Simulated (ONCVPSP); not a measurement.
**Reading a pseudo-wave (Ra)**

Columns: radius, all-electron u(r) and pseudo u(r) of the 6p shell (level -22.33 eV) of radium in the configuration [Xe] 4f14 5d10 6s2 6p6 7s1; PBE, non-relativistic, ONCV scheme, ONCVPSP 4.0.1.

```
r (bohr)  all-electron  pseudo
   0.168       -0.0975  0.0129
   0.335        0.2559  0.0485
   0.503       -0.1728  0.1034
   0.670       -0.4184  0.1762
   0.838       -0.3096  0.2682
   1.005       -0.0289  0.3724
   1.172        0.2693  0.4776
   1.340        0.5125  0.5752
   1.508        0.6790  0.6635
   1.675        0.7734  0.7407
   1.842        0.8100  0.7937
   2.010        0.8035  0.8020
   2.178        0.7673  0.7673
   2.345        0.7131  0.7131
   2.512        0.6492  0.6492
   2.680        0.5813  0.5813
   2.848        0.5140  0.5141
   3.015        0.4505  0.4505
   3.182        0.3917  0.3917
   3.350        0.3381  0.3381
   3.518        0.2903  0.2904
   3.685        0.2484  0.2484
   3.852        0.2117  0.2118
   4.020        0.1798  0.1798
   4.188        0.1522  0.1522
   4.355        0.1287  0.1287
```

(1) How many radial nodes do the two functions have?

(2) At about which radius was the pseudo-wave matched?

(3) Is the pseudo-wave norm-conserving?

Results:

(1) The all-electron 6p function has n − l − 1 = 4 (the table is too coarse to show those close to the nucleus); the pseudo-wave has 0, since the states of the same l below it are removed with the core.

(2) 2.10 bohr, where the columns begin to agree (steps of 0.17 bohr).

(3) Yes: the ONCV scheme keeps the norm inside the radius equal to the all-electron one, which fixes the energy derivative of the logarithmic derivative at the level.

The ONCVPSP run behind this took 4.2 s of wall time on one thread (processor not recorded).
